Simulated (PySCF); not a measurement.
C₂H₉FGeSi.
Cartesian coordinates in Å at the PBE0-D3(BJ)/def2-SVP level; atoms count from 1:
```xyz
14
C2H9FGeSi angstrom
C      1.6634   -0.8260   -0.3016
C      1.3545    0.6507   -0.2725
F      1.3936    1.1037    1.0414
Ge    -0.4493    1.1268   -0.9573
Si    -2.0204    0.3595    0.6563
H      1.7073   -1.1902   -1.3391
H      0.8993   -1.4092    0.2351
H      2.6371   -1.0215    0.1748
H      2.1207    1.2124   -0.8350
H     -0.5332    2.6573   -1.1160
H     -0.6724    0.4756   -2.3390
H     -1.8280    1.0965    1.9403
H     -3.4214    0.5693    0.1787
H     -1.8155   -1.1016    0.9029
```

Theory: PBE0-D3(BJ)/def2-SVP geometry optimisation, gas phase in PySCF 2.14.0.

Take the most abundant isotopes and a rigid rotor. The values belong to one conformer with, in the numbering `[CH3:1][C@H:2]([F:3])[GeH2:4][SiH3:5]`, C1–C2–Ge4–Si5 71°.

(1) What are A, B and C (cm⁻¹)?

(2) What kind of rotor is it?

(3) What does the inertial defect say?

(4) Where do the levels up to J = 5 lie, in cm⁻¹?

(5) Which types of transition are allowed, and where do some lines up to J = 5 fall?

(6) Estimate the classical rotational partition function at 200 K, 298.15 K and 500 K.

Results:

(1) Ia = 168.98, Ib = 306.93, Ic = 368.15 u·Å²; 505379 MHz·u·Å²/I gives 2991, 1647 and 1373 MHz, that is A = 0.09976, B = 0.05492, C = 0.04579 cm⁻¹.

(2) An asymmetric top: κ = (2 × 1647 − 2991 − 1373)/(2991 − 1373) = -0.66.

(3) Not planar: Δ = Ic − Ia − Ib = -107.77 u·Å². For a rigid frame Δ = −2 Σ m c², so Σ m c² = 53.89 u·Å² lies off the ab plane: 14.40 from hydrogen and 39.48 from heavier atoms. The atom farthest from that plane is 1.99 Å away.

(4) Above 0(0,0):
J = 1: 1(0,1) 0.1007, 1(1,1) 0.1455, 1(1,0) 0.1547
J = 2: 2(0,2) 0.3009, 2(1,2) 0.3378, 2(1,1) 0.3652, 2(2,1) 0.4997, 2(2,0) 0.5010
J = 3: 3(0,3) 0.5981, 3(1,3) 0.6255, 3(1,2) 0.6802, 3(2,2) 0.8019, 3(2,1) 0.8080, 3(3,1) 1.0496, 3(3,0) 1.0497
J = 4: 4(0,4) 0.9896, 4(1,4) 1.0079, 4(1,3) 1.0985, 4(2,3) 1.2038, 4(2,2) 1.2213, 4(3,2) 1.4547, 4(3,1) 1.4555, 4(4,1) 1.7986, 4(4,0) 1.7986
J = 5: 5(0,5) 1.4730, 5(1,5) 1.4842, 5(1,4) 1.6182, 5(2,4) 1.7045, 5(2,3) 1.7421, 5(3,3) 1.9616, 5(3,2) 1.9645, 5(4,2) 2.3049, 5(4,1) 2.3050, 5(5,1) 2.7469, 5(5,0) 2.7469
The levels of one J sum to (2J + 1)J(J + 1)(A + B + C)/3.

(5) The dipole components are |μa| = 0.55 D, |μb| = 0.96 D, |μc| = 1.16 D. Intensities carry the squares of the components, which stand as 0.23 : 0.68 : 1.00 (a : b : c). Some lines, for components of 0.1 D or more:

```tsv
type	branch	J(Ka,Kc)	MHz	lower level (cm⁻¹)
a	Q	3(1,2) ← 3(1,3)	1639	0.626
b	Q	2(1,1) ← 2(0,2)	1929	0.301
b	R	1(1,1) ← 0(0,0)	4363	0.000
b	Q	4(3,1) ← 4(2,2)	7022	1.221
c	R	2(1,1) ← 1(0,1)	7930	0.101
b	R	5(2,3) ← 4(3,2)	8616	1.455
c	Q	4(4,1) ← 4(3,1)	10285	1.455
b	Q	5(4,2) ← 5(3,3)	10293	1.962
c	R	2(2,0) ← 1(1,0)	10383	0.155
a	R	4(1,3) ← 3(1,2)	12539	0.680
b	Q	5(5,0) ← 5(4,1)	13250	2.305
a	R	5(3,3) ← 4(3,2)	15195	1.455
c	R	3(3,0) ← 2(2,0)	16451	0.501
b	R	3(3,0) ← 2(2,1)	16489	0.500
b	R	4(3,2) ← 3(2,1)	19387	0.808
c	R	4(3,1) ← 3(2,1)	19410	0.808
c	R	5(2,4) ← 4(1,4)	20884	1.008
c	R	5(4,1) ← 4(3,1)	25468	1.455
b	R	5(5,0) ← 4(4,1)	28432	1.799
```

(6) Point group C1, symmetry number σ = 1; q = (√π/σ)·√((kT/h)³/(ABC)), k/h = 20836.6 MHz/K: 183000 at 200 K, 334000 at 298.15 K, 725000 at 500 K.

No frequency check. Constants of a rigid frame at the computed geometry: no zero-point averaging, no centrifugal distortion. A rigid rotor knows nothing of internal rotation, which can split or shift real lines.

The PBE0-D3(BJ)/def2-SVP geometry optimisation behind this (14 atoms in its input) needed 2.2 min of wall time on one thread of Arm Neoverse V2, with a peak memory of 0.54 GiB. The host was shared with other jobs.
